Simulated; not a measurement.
Reaction (redistribution): `[SiH3][CH](S)[GaH2]` + `COC(O)[SeH]` → `COC(O)[SiH3]` + `S[CH]([GaH2])[SeH]`

Program: an electronic-structure code. Geometries: PBE0-D4/def2-TZVP. ΔE: electronic, gas phase. CCSD(T)/CBS is the MP2 limit (def2-TZVPP, def2-QZVPP) plus CCSD(T) − MP2 in def2-TZVPP, frozen cores. Functionals use def2-TZVPP. For Ga, Se outer-core shells are correlated without core-valence functions, which leaves a few kJ/mol of doubt a bond. Scalar relativity is left out up to krypton. Each species was taken in one conformer, which may not be the lowest. Close contacts that the SMILES don't draw, and that count in the energies: Ga···S 2.58 Å in `[SiH3][CH](S)[GaH2]`; Ga···S 2.61 Å in `S[CH]([GaH2])[SeH]`.

`[SiH3][CH](S)[GaH2]`:

```xyz
11

Si    0.333    0.630   -1.553
C     0.509   -0.245    0.081
S    -0.566   -1.739    0.144
Ga   -0.617    0.399    1.588
H     1.062    1.923   -1.467
H     0.883   -0.160   -2.689
H    -1.107    0.890   -1.818
H     1.542   -0.523    0.283
H     0.028   -2.358    1.180
H    -1.881    1.241    1.229
H    -0.186   -0.058    3.021
```

`COC(O)[SeH]`:

Cartesian coordinates in Å:
```
C -0.080 -1.616 0.372
O -0.416 -0.552 -0.500
C 0.300 0.590 -0.258
O -0.068 1.097 0.986
Se -0.015 1.876 -1.722
H -0.360 -1.390 1.404
H 0.995 -1.830 0.328
H -0.633 -2.488 0.024
H 1.385 0.394 -0.298
H 0.343 1.960 1.095
H -1.452 1.957 -1.432
```

`COC(O)[SiH3]`:

Cartesian coordinates in Å:
```
C -1.011 -1.453 -0.940
O 0.082 -0.943 -0.218
C -0.054 0.400 0.149
O -0.024 1.284 -0.947
Si 1.426 0.824 1.274
H -0.867 -2.529 -1.034
H -1.072 -1.021 -1.945
H -1.957 -1.267 -0.410
H -1.008 0.525 0.693
H -0.905 1.369 -1.320
H 1.445 -0.111 2.428
H 2.684 0.708 0.498
H 1.260 2.214 1.772
```

`S[CH]([GaH2])[SeH]`:

```xyz
9

S     1.710    0.369    0.391
C     0.382   -0.324   -0.700
Ga   -0.741    1.160   -0.026
Se   -0.023   -2.192   -0.471
H     1.276   -0.192    1.532
H     0.756   -0.185   -1.713
H    -0.745    2.506   -0.813
H    -1.506    0.839    1.301
H    -1.109   -1.980    0.498
```

| species | r2SCANh energy (Eh) |
| --- | --- |
| `[SiH3][CH](S)[GaH2]` | -2654.76448 |
| `COC(O)[SeH]` | -2631.74711 |
| `COC(O)[SiH3]` | -520.87208 |
| `S[CH]([GaH2])[SeH]` | -4765.62568 |

(1) Work out ΔE.

Largest T1 diagnostic among the species: 0.013.

Results:

(1) ΔE = (-520.87208) + (-4765.62568) − (-2654.76448) − (-2631.74711) = 0.01383 Eh = +36.3 kJ/mol. CCSD(T)/CBS gives +32.2 kJ/mol.

Leaving LDA and LC-ωPBE aside and taking each functional with its dispersion term where it has one, the values, not all of them listed here, spread over 10.5 kJ/mol, from BLYP-D4 to B97M-V. LDA lies +4.6 kJ/mol from PBE without D4. At CCSD(T), def2-SVP lies −3.7 kJ/mol from the extrapolated value and def2-TZVPP −0.4 kJ/mol. From BLYP to BHLYP (50 % exact exchange), in def2-TZVPP and without D4, ΔE moves by +5.3 kJ/mol.

Wall times of runs on species here (9 to 13 atoms): BLYP-D4/def2-TZVPP single point (4 runs), 1.4 to 2.6 s each; PBE0-D4/def2-TZVPP single point (4 runs), 2.4 to 4.7 s each; CCSD(T)/def2-SVP single point (4 runs), 3.7 to 12 s each; MP2/def2-QZVPP single point (4 runs), 17 to 30 s each; PBE0-D4/def2-TZVP relaxation (4 runs), 22 to 48 s each; CCSD(T)/def2-TZVPP single point (4 runs), 45 s to 5.5 min each. They ran on 4 threads of various Arm Neoverse and Intel Xeon processors. The hosts were shared, so the times are rough. The program was a development build.
